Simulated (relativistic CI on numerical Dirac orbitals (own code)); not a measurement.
**Mc III: what numerical and physical settings do to a radial Dirac CI calculation**

Reference input:

```
atom Mc  Z=115  charge=2  electrons=113
nucleus A=290  rms_radius_fm=6.1036
hamiltonian dirac-coulomb  breit=on  qed=on  c_scale=1
orbitals kli  potential=per-configuration
slater_scale 1
correlation none
mixing on
grid step=0.0125 r_max=107.9
scf mixing=0.4 start=green max_iterations=150 tolerance=2e-08 node_fill=0.05
configurations
  [Rn] 5f14 6d10 7s2 7p
  [Rn] 5f14 6d10 7s2 7d
end
```

Computed lowest total energy -50796.10041 Ha, first excitation 60312.1 cm⁻¹, 26 SCF steps. Runs with settings changed; * marks those that are bad on purpose (the QED terms keep the true α when c is scaled):

```tsv
Changed	Outcome	Lowest level	ΔE (Ha)	First excitation (cm⁻¹)	SCF steps	Message
SCF tolerance 1e-06, start potential previous, Breit term off	converged	7p ²P°1/2	-88.8	61239.4	19	
node fill of the KLI weights 0.5, SCF tolerance 1e-06	converged	7p ²P°1/2	-0.000161	63455.3	23	
QED terms off	converged	7p ²P°1/2	-62.7	60378.4	26	
grid step 0.15 *	converged	7p ²P°1/2	0.798	60116.9	26	orbitals of one symmetry overlap by 7.2e-04
speed of light × 0.2 *	not converged				1	SCF of 1s2 2s2 2p6 3s2 3p6 3d10 4s2 4p6 4d10 4f14 5s2 5p6 5d10 5f14 6s2 6p6 6d10 7s2 7p stopped: an orbital could not be found
```

With so few configurations and no correlation, terms lie too far apart (by 10 to 50 % near neutrality), their order can be wrong, and levels of other configurations are missing.
